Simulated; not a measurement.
GeC3, relaxed as a singlet with RKS PBE-D4/def2-TZVP, starting from the GFN1-xTB geometry. Force threshold 0.02 eV/Å.

The structure comes from a short search, and lower isomers may exist.

Start:

```tsv
atom	x (Å)	y (Å)	z (Å)
Ge1	-0.1187	0.3160	-1.6012
C2	0.0990	-0.2584	1.3066
C3	-0.1350	-0.7452	0.0168
C4	0.1548	0.6876	0.2779
```

```tsv
step	energy (eV)	largest force component (eV/Å)	SCF passes
1	-59611.2989	1.765	22
2	-59611.3541	0.760	24
3	-59611.3671	0.057	24
4	-59611.3671	0.002	25
```

Force components are those of the run's own axes.

End:

```tsv
atom	x (Å)	y (Å)	z (Å)
Ge1	-0.1201	0.3220	-1.6331
C2	0.1036	-0.2665	1.3466
C3	-0.1373	-0.7470	0.0121
C4	0.1537	0.6915	0.2744
```

By distances, no bond broke or formed. The bond that changes most is C2–C3, from 1.40 to 1.44 Å (atoms count from 1).

No frequencies were taken in this run, so the end may be a saddle point.

Hardware: 4 threads of Arm Neoverse V1 on a shared host. Wall time 3 s.
